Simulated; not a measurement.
Program: an electronic-structure code.

The input (input.yaml):

```yaml
crystal:
  periodic: [false, false, false]
  atoms:
    - { symbol: W, position_ang: [-0.024494, -0.255089, -0.02679] }
    - { symbol: O, position_ang: [-0.304794, -0.283472, 1.807363] }
    - { symbol: H, position_ang: [-0.369393, 0.475537, 2.46107] }
    - { symbol: F, position_ang: [1.834686, -0.08581, 0.199159] }
    - { symbol: F, position_ang: [-0.196146, 1.660013, 0.201524] }
    - { symbol: F, position_ang: [-1.868629, -0.259308, -0.277701] }
    - { symbol: Cl, position_ang: [0.056995, -2.470804, -0.191712] }
    - { symbol: O, position_ang: [0.261178, 0.123626, -1.839903] }
    - { symbol: H, position_ang: [0.360692, 0.912393, -2.402344] }
basis:
  gaussian: { orbitals: def2-SVP }
hamiltonian:
  xc: b3lyp
  dispersion: d4
md:
  timestep: 1.0
  n_steps: 25
  ensemble: nvt_langevin
  initial_velocities: maxwell_boltzmann
  seed: 261034
```

Launched with:

```bash
$ dft run input.yaml --threads 4 --pin off --max-ram 5120MiB --backend cpu --events-out ev --progress --plain --runs-dir out
```

**Question.** What does the program answer?

**Answer.** The program refused the input.

```
Error: invalid value for `md.temperature`: is required — the nvt_* ensembles, npt_langevin and the maxwell_boltzmann velocity draw need a target temperature in K
```

Timing: the B3LYP-D4/def2-SVP dynamics run behind this (9 atoms in its input) lasted 0.03 s of wall time on 4 threads of Arm Neoverse V1. The host was shared with other jobs. The program was a development build.
